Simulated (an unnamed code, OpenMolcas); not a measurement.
# A ladder of methods for C3H3BN2 (SMILES CB(C#N)C#N)

C3H3BN2 has 9 atoms, charge 0, and is taken as a singlet. SMILES: `CB(C#N)C#N`. The shape is that of a PBE0-D4/def2-TZVP optimisation.

Each level gives the HOMO–LUMO gap (eV). The values are calculated.

| level | kind | program | value (eV) |
| --- | --- | --- | --- |
| SVWN5/def2-SVP | LDA | OpenMolcas | 4.04 |
| PBE/def2-SVP | GGA | OpenMolcas | 4.14 |
| revPBE/def2-SVP | GGA | unnamed code | 4.17 |
| TPSS/def2-SVP | meta-GGA | OpenMolcas | 4.34 |
| r2SCAN/def2-SVP | meta-GGA | OpenMolcas | 4.67 |
| wB97M-V/def2-SVP | range-separated hybrid | unnamed code | 10.91 |
| B2PLYP/def2-SVP | double hybrid | unnamed code | 9.11 |
| PBE-QIDH/def2-SVP | double hybrid | unnamed code | 10.64 |

The values span 4.04 to 10.91 eV. Orbital gaps aren't excitation energies, and those of double hybrids come from the SCF part alone.

The unnamed code was a development build.
